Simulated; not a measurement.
Reaction (redistribution): `FC#C[SiH3]` + `BC1CC1` → `[SiH3]C1CC1` + `BC#CF`

Program: an electronic-structure code. Geometries: PBE0-D4/def2-TZVP. ΔE: electronic, gas phase. CCSD(T)/CBS is the MP2 limit (def2-TZVPP, def2-QZVPP) plus CCSD(T) − MP2 in def2-TZVPP, frozen cores. Functionals use def2-TZVPP.

```json
{"level": "B97M-V", "ΔE (kJ/mol)": "5.7"}
{"level": "CCSD/CBS(def2)", "ΔE (kJ/mol)": "11.6"}
```

(1) What does CCSD(T)/CBS give? (Estimate.)

Largest T1 diagnostic among the species: 0.014.

Answers

(1) Computed: +11.5 kJ/mol. The listed levels differ from it by -5.8, 0.1 kJ/mol.

From BLYP to BHLYP (50 % exact exchange), in def2-TZVPP and without D4, ΔE moves by +3.1 kJ/mol. At CCSD(T), def2-SVP lies −3.0 kJ/mol from the extrapolated value and def2-TZVPP −0.2 kJ/mol. Leaving LDA and LC-ωPBE aside and taking each functional with its dispersion term where it has one, the values, not all of them listed here, spread over 7.4 kJ/mol, from revPBE-D4 to PBE-QIDH.

CCSD(T)/CBS has its own doubt, a few kJ/mol and more with outer-core shells, so smaller differences from it don't rank the levels.

Wall times of runs on species here (6 to 12 atoms): revPBE-D4/def2-TZVPP single point (4 runs), 1.1 to 2.6 s each; PBE0-D4/def2-TZVP vibrational analysis (4 runs), 44 s to 3.2 min each. They ran on 2 threads of AMD EPYC 7B13 or Arm Neoverse V1. The hosts were shared with other jobs. The program was a development build.
